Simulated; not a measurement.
Consider the ligand exchange at the Al–N bond: `[AlH2]/[N]=C\S` + `N=CO` → `N=C[O][AlH2]` + `N=CS`.

Gas-phase electronic energies from the program, PBE0-D4/def2-TZVP geometries. CCSD(T)/CBS is the MP2 limit (def2-TZVPP, def2-QZVPP) plus CCSD(T) − MP2 in def2-TZVPP, frozen cores. This one scheme is used for every species. DFT in def2-TZVPP. B3LYP here is the variant with VWN-RPA as its local correlation; programs differ in this. Each species was taken in one conformer, which may not be the lowest.

```tsv
level	ΔE (eV)
r2SCAN-D4	-0.22
B3LYP-D4	-0.25
r2SCAN	-0.22
SCS-MP2/def2-QZVPP	-0.32
```

(1) What does CCSD(T)/CBS give? (Best estimate.)

Largest T1 diagnostic among the species: 0.015.

Answers

(1) The calculation gave: -0.31 eV. The listed levels differ from it by 0.09, 0.06, 0.09, -0.01 eV.

From PBE to PBE0 (25 % exact exchange), in def2-TZVPP and without D4, ΔE moves by −0.04 eV.

CCSD(T)/CBS has its own doubt, a few kJ/mol and more with outer-core shells, so smaller differences from it don't rank the levels.

Wall times of runs on species here: CCSD(T)/def2-QZVPP single point (2 runs), 8 s to 9.2 min each. They ran on 2 threads of AMD EPYC 7R13 or Arm Neoverse V2, plus one NVIDIA H100 GPU for one of the runs. Shared hosts and GPUs; development build.
